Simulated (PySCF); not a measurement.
# C22H16BN: Orbital levels and atomic charges

System: C22H16BN (BN-doped PAH), SMILES C1=CC2=c3ccccc3=C3B(C=CC4=C3\C=C/C=C\C=C/4)N2C=C1.

Cartesian coordinates (Å):
```
  1 C     4.6405   -0.0419    0.4386
  2 C     4.0553   -1.1239   -0.0612
  3 C     3.2561   -1.1184   -1.2891
  4 C     2.1105   -0.4696   -1.4613
  5 C     1.4207    0.3853   -0.4731
  6 C     2.0477    1.5501   -0.0569
  7 C     3.4165    1.9309   -0.4498
  8 C     4.5427    1.2801   -0.1751
  9 C     1.3964    2.5090    0.7518
 10 C     0.0879    2.4087    1.1275
 11 B    -0.6858    1.2062    0.6513
 12 C     0.0779    0.1293   -0.0908
 13 C    -0.5986   -1.1142   -0.3095
 14 C     0.0760   -2.3207   -0.5860
 15 C    -0.5828   -3.5110   -0.7397
 16 C    -1.9706   -3.5630   -0.6042
 17 C    -2.6617   -2.4191   -0.3061
 18 C    -2.0137   -1.1778   -0.1480
 19 C    -2.7790   -0.0254    0.2335
 20 C    -4.1798    0.0147    0.0965
 21 C    -4.9188    1.0664    0.5683
 22 C    -4.2455    2.1173    1.2085
 23 C    -2.8855    2.0802    1.2624
 24 N    -2.1398    1.0682    0.7552
 25 H     5.2972   -0.1210    1.2970
 26 H     4.2218   -2.0966    0.3885
 27 H     3.6373   -1.7554   -2.0812
 28 H     1.5783   -0.5777   -2.4016
 29 H     3.4894    2.9244   -0.8811
 30 H     5.4967    1.7499   -0.3924
 31 H     1.9866    3.3694    1.0483
 32 H    -0.2989    3.2260    1.7269
 33 H     1.1505   -2.3103   -0.6352
 34 H    -0.0277   -4.4163   -0.9405
 35 H    -2.4919   -4.5040   -0.6991
 36 H    -3.7247   -2.4944   -0.1359
 37 H    -4.6807   -0.7906   -0.4139
 38 H    -5.9906    1.0912    0.4509
 39 H    -4.7830    2.9528    1.6266
 40 H    -2.3269    2.8908    1.6998
```

Method: PBE0/6-31G*, gas phase, PySCF, fitting set def2-universal-JFIT up to Ne and JKFIT beyond, grid level 1.

Q: Give the orbital energies near the gap.

A: 
```json
{"orbital": "HOMO-4", "eV": "-6.95"}
{"orbital": "HOMO-3", "eV": "-6.72"}
{"orbital": "HOMO-2", "eV": "-6.35"}
{"orbital": "HOMO-1", "eV": "-5.66"}
{"orbital": "HOMO", "eV": "-4.92"}
{"orbital": "LUMO", "eV": "-1.77"}
{"orbital": "LUMO+1", "eV": "-1.12"}
{"orbital": "LUMO+2", "eV": "-0.36"}
{"orbital": "LUMO+3", "eV": "0.16"}
```

Q: Give the partial charges of the non-hydrogen atoms.

A: 
```tsv
atom	Mulliken	IAO	Hirshfeld
C1	-0.16	-0.15	-0.05
C2	-0.17	-0.15	-0.05
C3	-0.18	-0.16	-0.05
C4	-0.22	-0.14	-0.03
C5	0.04	0.00	0.00
C6	0.03	-0.02	-0.01
C7	-0.22	-0.14	-0.05
C8	-0.16	-0.15	-0.05
C9	-0.19	-0.12	-0.05
C10	-0.30	-0.29	-0.15
B11	0.27	0.09	0.04
C12	-0.11	-0.15	-0.09
C13	0.07	0.03	0.01
C14	-0.20	-0.15	-0.05
C15	-0.17	-0.13	-0.04
C16	-0.18	-0.16	-0.06
C17	-0.21	-0.14	-0.05
C18	0.00	-0.05	-0.02
C19	0.26	0.13	0.08
C20	-0.21	-0.15	-0.04
C21	-0.14	-0.12	-0.03
C22	-0.22	-0.17	-0.05
C23	0.05	0.00	0.04
N24	-0.46	-0.07	-0.01
```

Time and hardware: the TDDFT PBE0/6-31G* run behind this (40 atoms in its input) took 96 s on one thread of Arm Neoverse V1, with a peak memory of 0.71 GiB. The host was shared with other jobs.
